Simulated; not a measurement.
ZnMeEt (C₃H₈Zn). Total charge 0; singlet. Geometry r2SCAN-D4/def2-SVP, basis def2-TZVP.

| run | HOMO (eV) | LUMO (eV) |
| --- | --- | --- |
| A | -9.45 | 2.27 |
| B | -6.61 | -0.24 |
| C | -9.51 | 1.88 |
| D | -5.90 | -0.33 |
| E | -7.83 | 0.63 |
| F | -5.69 | -0.69 |

LC-ωPBE has ω = 0.4 bohr⁻¹. B3LYP takes the VWN-RPA correlation.

Task: The runs used B3LYP, BHLYP, HF, LC-ωPBE, PBE, r2SCAN. Estimate which is which.

Result: A HF (100 % exact exchange); B B3LYP (20 % exact exchange); C LC-ωPBE (range-separated); D r2SCAN (0 % exact exchange); E BHLYP (50 % exact exchange); F PBE (0 % exact exchange). Exact exchange lowers occupied and raises empty levels; among semilocal functionals meta-GGAs tend to open the gap a little, and such runs are hard to tell apart. The gap grows from 5.00 eV (PBE) to 11.72 eV (HF).

Time and hardware: 6 timed runs behind this (inputs of 12 atoms) needed 1.4 to 3.9 s of wall time each (median 2.3 s), on 4 threads of Arm Neoverse V1. The hosts were shared, so the times are rough. The program was a development build.
